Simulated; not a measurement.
Reactions of C$_{2}$H$_{6}$F$_{2}$OSi, SMILES `CC(O)(F)[SiH2]F`.

Program: an electronic-structure code. Geometries: PBE0-D4/def2-TZVP. ΔE: electronic, gas phase. CCSD(T)/CBS adds triple-zeta CCSD(T) − MP2 to the extrapolated MP2 energy (def2 sets, frozen cores). This one scheme is used for every species. Functionals use def2-TZVPP. For Se outer-core shells are correlated without core-valence functions, which leaves a few kJ/mol of doubt a bond. Scalar relativity is left out up to krypton. Each species was taken in one conformer, which may not be the lowest.

| reaction | CCSD(T)/CBS(def2) (kJ/mol) |
| --- | --- |
| `CC(O)(F)[SiH2]F` + `O=CC(F)S` → `F[SiH2]C(F)S` + `CC(O)(F)C=O` | -29 |
| `CC(O)(F)[SiH2]F` + `CC[SiH3]` → `CC([SiH3])[SiH2]F` + `CC(O)F` | -38 |
| `CC(O)(F)[SiH2]F` + `C[SiH2][SiH2]S` → `C[SiH2][SiH2][SiH2]F` + `CC(O)(F)S` | 72 |
| `CC(O)(F)[SiH2]F` + H₂Se → `F[SiH3]` + `CC(O)(F)[SeH]` | ? |
| `CC(O)(F)[SiH2]F` + `C[SiH2]N` → `C[SiH2]N[SiH2]F` + `CC(O)F` | -115 |
| `CC(O)(F)[SiH2]F` + `CBO` → `CBO[SiH2]F` + `CC(O)F` | -135 |
| `CC(O)(F)[SiH2]F` + H–F → `F[SiH2]F` + `CC(O)F` | -179 |
| `CC(O)(F)[SiH2]F` + `O[SiH2]O` → `O[SiH2]O[SiH2]F` + `CC(O)F` | ? |
| `CC(O)(F)[SiH2]F` + `CO[SiH](O)F` → `CO[SiH](F)O[SiH2]F` + `CC(O)F` | ? |
| `CC(O)(F)[SiH2]F` + `S[SiH](Cl)Cl` → `F[SiH2][SiH](Cl)Cl` + `CC(O)(F)S` | 88 |

Task: Fill in the missing values. (An estimate is asked.)

Result: The calculation gave: `CC(O)(F)[SiH2]F` + H₂Se → `F[SiH3]` + `CC(O)(F)[SeH]`: +15.5 kJ/mol; `CC(O)(F)[SiH2]F` + `O[SiH2]O` → `O[SiH2]O[SiH2]F` + `CC(O)F`: -158.3 kJ/mol; `CC(O)(F)[SiH2]F` + `CO[SiH](O)F` → `CO[SiH](F)O[SiH2]F` + `CC(O)F`: -158.7 kJ/mol.

Largest T1 diagnostic: 0.014, for `O=CC(F)S`.

Wall times of runs on species here (2 to 14 atoms): PBE0-D4/def2-TZVPP single point (25 runs), 0.15 to 10 s each on 2 to 4 threads, plus one NVIDIA H100 GPU for 2 of the runs; CCSD(T)/def2-TZVPP single point (25 runs), 0.25 s to 17 min each on 2 to 4 threads, plus one NVIDIA H100 GPU for 2 of the runs. They ran on various AMD EPYC, Arm Neoverse and Intel Xeon processors (where recorded). Some hosts and some GPUs were shared, and the program was a development build.
